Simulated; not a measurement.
Results of a calculation; reference values are marked as such.
Pu LXV, configuration [Ar] 3d10 4s2.

Code: a radial shooting solver on a logarithmic mesh with Libxc functionals. Model: scalar-relativistic Kohn-Sham, SCAN, spin-polarised, spherical densities, finite nucleus; meta-GGA in the generalised Kohn-Sham scheme; Fermi nuclear charge, rms radius 5.8948 fm.

Energy parts (hartree):
total: -25953.7117
kinetic: 31358.7574
electron-nucleus: -60946.3654
Hartree: 3967.1128
exchange-correlation: -333.2166

Orbitals (lengths in bohr, moments of r in powers of bohr):
| orbital | occ. | eigenvalue (hartree) | <r> | <r^4> |
|---|---|---|---|---|
| 1s | 2 | -4644.579 | 0.01322 | 1.747e-07 |
| 2s | 2 | -995.8742 | 0.05535 | 0.00002340 |
| 2p | 6 | -847.3788 | 0.05184 | 0.00002167 |
| 3s | 2 | -355.7353 | 0.1405 | 0.0007612 |
| 3p | 6 | -313.9652 | 0.1441 | 0.0008919 |
| 3d | 10 | -280.4191 | 0.1305 | 0.0006617 |
| 4s | 2 | -176.2213 | 0.2765 | 0.01023 |

The highest occupied level is 4s at -4795.2 eV. Summed over all electrons, <r^2> = 0.5869 bohr^2, which gives a Langevin (diamagnetic) susceptibility term of -0.465 x 10^-6 cm^3/mol.

Empty levels of this run are not shown, since the potential may be unsettled where no density lies.

The calculation behind this took 0.31 s of wall time on one thread (processor not recorded).
